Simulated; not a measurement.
C₃H₄F₄O (`OC(F)(CF)C(F)F`). The species carries charge 0 and has multiplicity 1.

Cartesian coordinates in Å:
```
O -0.2883 -0.3623 -1.5482
C 0.0059 0.2692 -0.3778
F 0.1135 1.6325 -0.5903
C -1.0474 0.0372 0.6932
F -2.2902 0.1671 0.1029
C 1.3967 -0.1935 0.0548
F 1.3879 -1.5212 0.2930
F 1.7380 0.4297 1.2043
H -1.2396 -0.2939 -1.6974
H -0.9602 -0.9745 1.0934
H -0.9551 0.7769 1.4880
H 2.1389 0.0329 -0.7158
```

(1) List the harmonic frequencies (cm⁻¹, unscaled) at PBE0-D4/def2-TZVP. (Estimate.)

(2) Is this a minimum?

(3) Give the ideal-gas thermochemistry at 298.15 K and 1 bar (rigid rotor, harmonic oscillator; point group C1, symmetry number 1).

(4) And at 400, 500, 600, 800 and 1000 K?

## Answers

(1) Computed: 78, 94, 182, 223, 301, 359, 368, 445, 513, 549, 598, 694, 819, 952, 1087, 1108, 1145, 1151, 1188, 1253, 1300, 1363, 1372, 1428, 1462, 1490, 3096, 3107, 3164, 3805.

(2) Yes, all 30 modes are real.

(3) Zero-point energy 207.5 kJ/mol; H(298) − E = 230.5 kJ/mol; entropy 367.1 J/(mol·K), of which translation 169.8, rotation 118.5, vibration 78.9; G(298) − E = 121.1 kJ/mol. Modes under 100 cm⁻¹ are hindered rotations or soft bends, so the harmonic entropy is rough.

(4) 
| T (K) | H − E (kJ/mol) | S (J/mol/K) | G − E (kJ/mol) |
| --- | --- | --- | --- |
| 400 | 244.3 | 406.6 | 81.6 |
| 500 | 260.1 | 441.9 | 39.2 |
| 600 | 277.9 | 474.3 | -6.6 |
| 800 | 317.8 | 531.5 | -107.4 |
| 1000 | 361.7 | 580.4 | -218.7 |

Wall-clock times of runs on this molecule (12 atoms): PBE0-D4/def2-TZVP relaxation, 38 s; PBE0-D4/def2-TZVP vibrational analysis, 3.4 min. They ran on 8 threads of Arm Neoverse V1. The hosts were shared with other jobs. The program was a development build.
